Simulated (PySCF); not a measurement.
Screening by computed properties: pick the candidate that meets the target.

Species are written as SMILES; each is one conformer at its optimised geometry, gas phase, non-relativistic unless stated. Electronic properties by PySCF.

The conformers computed, where there is a choice (atom-mapped SMILES and torsion angles):
- `[CH3:1][CH2:2][C:3]([C:4]#[N:5])([C:6]#[N:7])[CH2:8][CH3:9]`: C1–C2–C3–C4 59°, C2–C3–C8–C9 180°
- `[CH2:1]=[CH:2][C@@H:3]1[CH2:4][P@H:5](=[O:6])[C@@H:7]1[CH3:8]`: C1–C2–C3–C4 -133°
- `[NH2:1][C:2](=[O:3])[C:4]1=[CH:5][SiH2:6][C:7]1([SiH3:8])[SiH3:9]`: N1–C2–C4–C5 33°, H–N1–C2–O3 180°, H–N1–C2–O3 1°
- `[CH3:1][O:2][Si:3]([CH3:4])([CH2:5][C:6]#[N:7])[O:8][CH3:9]`: C1–O2–Si3–C4 65°, O2–Si3–C5–C6 173°, O2–Si3–O8–C9 -178°
- `[CH3:1][c:2]1[nH:3][n:4][cH:5][c:6]1[CH:7]1[CH2:8][CH2:9]1`: C5–C6–C7–C8 86°

(1) Wanted: smallest rotational constant above 1.1 GHz (GFN2-xTB) and HOMO–LUMO gap above 7 eV (PBE0/pcSseg-1), at GFN2-xTB geometries. Which candidate meets both?
A. `CO[Si](C)(CC#N)OC`
B. `CCC(C#N)(C#N)CC`
C. `Cc1ccc2ccsc2c1`
D. `[SiH3]C1([SiH3])[SiH2]C=C1C(=O)N`
E. `C=C[C@@H]1C[P@H](=O)[C@@H]1C`

(2) Wanted: dipole moment between 2 D and 4.3 D (PBE0/pcSseg-1) and HOMO energy below -7 eV (PBE0/pcSseg-1), at GFN2-xTB geometries. Which candidate meets both?
A. `Cc1ccc2ccsc2c1`
B. `Cc1[nH]ncc1C1CC1`
C. `C(C(CC)(C#N)C#N)C`
D. `NC(=O)C1=C[SiH2]C1([SiH3])[SiH3]`

Results:

(1) B. Computed values:
| species | smallest rotational constant | HOMO–LUMO gap |
| --- | --- | --- |
| Cc1ccc2ccsc2c1 | 0.672 GHz | 5.54 eV |
| [SiH3]C1([SiH3])[SiH2]C=C1C(=O)N | 0.771 GHz | 5.75 eV |
| CO[Si](C)(CC#N)OC | 0.836 GHz | 8.83 eV |
| C=C[C@@H]1C[P@H](=O)[C@@H]1C | 0.956 GHz | 7.42 eV |
| CCC(C#N)(C#N)CC | 1.211 GHz | 9.35 eV |

(2) D. Computed values:
| species | dipole moment | HOMO energy |
| --- | --- | --- |
| Cc1ccc2ccsc2c1 | 0.70 D | -6.27 eV |
| Cc1[nH]ncc1C1CC1 | 2.83 D | -6.39 eV |
| NC(=O)C1=C[SiH2]C1([SiH3])[SiH3] | 4.21 D | -7.26 eV |
| C(C(CC)(C#N)C#N)C | 4.42 D | -9.63 eV |

Run times: 6 timed runs behind this (PBE0/pcSseg-1 NMR shielding; inputs of 18 to 20 atoms) took 32 s to 1.7 min of wall time each (median 48 s), on one thread of Arm Neoverse N1 or Arm Neoverse V1 (where recorded). Some hosts were shared, so the times are rough.
